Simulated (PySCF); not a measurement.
Job file and geometry (Å, from GFN2-xTB) of an NMR shielding run on SMILES C(=C1CC1)[C@H]1COC[SiH2]1, C7H12OSi, GIAO PBE0/pcSseg-1 NMR shielding, non-relativistic, gas phase (PySCF); density fitting, a coarse starting grid and PySCF grid level 2 are the driver's defaults:

```
$ OMP_NUM_THREADS=1 python probes_run.py task.json out

{"job": {"kind": "nmr", "xc": "PBE0", "basis": "pcSseg-1"}, "charge": 0, "multiplicity": 1}
C      0.668115    -0.145100     0.784115
C      1.919602     0.050218     0.445929
C      2.897169     0.283896    -0.619640
C      3.321346     0.214639     0.835486
C     -0.460129    -0.191886    -0.189018
C     -1.377381    -1.409328     0.035181
O     -2.640356    -1.191671    -0.540107
C     -3.185004     0.036894    -0.079471
Si    -1.708981     1.262264    -0.064424
H      0.401714    -0.271794     1.827040
H      3.165877    -0.536278    -1.271241
H      2.909664     1.246239    -1.112680
H      3.875396    -0.652849     1.166933
H      3.621569     1.129270     1.328401
H     -0.053206    -0.238911    -1.202756
H     -1.482153    -1.588592     1.117909
H     -0.978894    -2.313554    -0.429317
H     -3.995081     0.290190    -0.761465
H     -3.619402    -0.103280     0.920940
H     -1.621171     2.005366     1.193442
H     -1.667615     2.141211    -1.231026
```

Problem. What does the program print?

Solution. 
```
coarse grid: 17752 points
cycle   1  E = -637.8685604347  dE =  1.329e+00  |g| = 5.927e-01  |ddm| = 4.206e+00
cycle   2  E = -637.8086107211  dE =  5.995e-02  |g| = 8.279e-01  |ddm| = 1.429e+00
cycle   3  E = -637.9442893528  dE = -1.357e-01  |g| = 1.026e-01  |ddm| = 9.454e-01
cycle   4  E = -637.9459867726  dE = -1.697e-03  |g| = 4.138e-02  |ddm| = 1.197e-01
cycle   5  E = -637.9463844602  dE = -3.977e-04  |g| = 1.052e-02  |ddm| = 5.124e-02
cycle   6  E = -637.9464054240  dE = -2.096e-05  |g| = 5.450e-03  |ddm| = 1.543e-02
cycle   7  E = -637.9464128203  dE = -7.396e-06  |g| = 8.345e-04  |ddm| = 5.201e-03
final grid: 166056 points
cycle   8  E = -638.0112617386  dE = -3.677e-05  |g| = 1.244e-02  |ddm| = 4.150e-02
cycle   9  E = -638.0112321095  dE =  2.963e-05  |g| = 1.780e-02  |ddm| = 2.341e-02
cycle  10  E = -638.0112936908  dE = -6.158e-05  |g| = 1.579e-03  |ddm| = 1.430e-02
cycle  11  E = -638.0112942241  dE = -5.333e-07  |g| = 2.032e-04  |ddm| = 1.651e-03
cycle  12  E = -638.0112942311  dE = -7.036e-09  |g| = 9.743e-05  |ddm| = 2.986e-04
cycle  13  E = -638.0112942330  dE = -1.918e-09  |g| = 3.724e-05  |ddm| = 1.040e-04
cycle  14  E = -638.0112942334  dE = -3.065e-10  |g| = 1.138e-05  |ddm| = 4.493e-05
converged SCF energy = -638.0112942334

GIAO shielding tensors (ppm)
atom      isotropic    diamagn.    paramagn.     s11        s22        s33       span
  0 C       61.927     257.518    -195.592    -35.108     72.300    148.587    183.694
  1 C       60.577     253.122    -192.545    -24.013     17.051    188.694    212.708
  2 C      182.594     253.311     -70.717    156.670    170.554    220.558     63.889
  3 C      181.265     259.059     -77.794    157.610    169.959    216.226     58.616
  4 C      147.801     251.457    -103.656    118.058    153.888    171.458     53.399
  5 C      107.699     248.050    -140.351     66.796     97.998    158.301     91.505
  6 O      276.426     395.468    -119.042    212.215    263.812    353.252    141.037
  7 C      126.814     252.629    -125.815     84.884    104.651    190.907    106.022
  8 Si     381.253     881.385    -500.132    334.547    377.996    431.216     96.669
  9 H       25.697      32.960      -7.263     22.702     25.068     29.322      6.620
 10 H       30.607      30.486       0.121     26.119     26.427     39.274     13.155
 11 H       30.699      30.873      -0.175     26.086     26.827     39.184     13.098
 12 H       30.590      30.435       0.155     25.532     26.719     39.518     13.986
 13 H       30.635      30.745      -0.111     25.520     26.882     39.503     13.983
 14 H       28.814      34.915      -6.101     25.113     27.748     33.581      8.468
 15 H       28.486      32.344      -3.858     23.099     28.940     33.419     10.320
 16 H       27.330      31.034      -3.705     22.729     27.514     31.746      9.017
 17 H       27.627      28.848      -1.221     23.518     25.815     33.548     10.030
 18 H       28.175      29.569      -1.393     23.196     26.583     34.747     11.551
 19 H       27.706      30.289      -2.584     24.496     25.821     32.800      8.304
 20 H       27.609      30.370      -2.760     24.034     25.308     33.486      9.451
```

Problem. Turn these shieldings into chemical shifts. δ = σ(ref) − σ, references computed at the same level: ¹³C (σref 186.93) and ²⁹Si (σref 349.16) and ¹H (σref 31.72) vs TMS; ¹⁷O (σref 336.08) vs H2O.

Solution. Averaging equivalent atoms: C 1: 126.3; C 0: 125.0; C 5: 79.2; C 7: 60.1; C 4: 39.1; C 3: 5.7; C 2: 4.3; O 6: 59.7; Si 8: -32.1; H 9: 6.02; H 16: 4.39; H 20: 4.11; H 17: 4.09; H 19: 4.01; H 18: 3.54; H 15: 3.23; H 14: 2.90; H 12: 1.13; H 10: 1.11; H 13: 1.08; H 11: 1.02 ppm. Experimental scales use liquid or dissolved standards, which lie at an offset from isolated H2O (liquid H2O: subtract about 36 ppm).

Size and cost of the density-fitted run: 220 basis functions, 83 s wall time on 1 thread of an Arm Neoverse N1, shared host; peak memory 0.98 GiB.
